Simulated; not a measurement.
Reaction: SiH3Cl (SMILES [SiH3]Cl) → SiH3Cl+ (parent SMILES [SiH3]Cl, doublet) + e-
Each species at its own B3LYP-D3(BJ)/def2-TZVP minimum.

Quantity: adiabatic ionisation energy (electronic), in eV. Radicals and triplets start from unrestricted determinants; spin-orbit coupling is neglected. CBS(X,Y): correlation extrapolated as X^-3, Hartree-Fock from the larger set. A bracket is a step between two methods taken in the basis named. The functionals are non-relativistic, so their misses hold any scalar relativity. '+ core + X2C': CCSD(T) terms for core correlation (cc-pwCVTZ, 1s frozen past Ne) and scalar relativity (cc-pVTZ-DK). The spin of H3ClSi+ (parent SMILES [SiH3]Cl, doublet) was assumed, and the state is the lowest solution found for it.

CCSD(T)/CBS(cc-pV(T+d)Z,cc-pV(Q+d)Z) + [CCSDT(Q) - CCSD(T)]/cc-pV(T+d)Z + core + X2C gives 11.49 eV.

Problem. What does PBE/def2-TZVPD give here, and how do the other levels compare?

Solution. PBE gives 10.90 eV, 0.59 eV below it. Differences of the others: r2SCAN/def2-TZVPD -0.42; B3LYP/def2-TZVPD -0.31; CCSD(T)/CBS(cc-pV(T+d)Z,cc-pV(Q+d)Z) + core + X2C 0.02 eV. Nearer than PBE: r2SCAN/def2-TZVPD, B3LYP/def2-TZVPD, CCSD(T)/CBS(cc-pV(T+d)Z,cc-pV(Q+d)Z) + core + X2C.
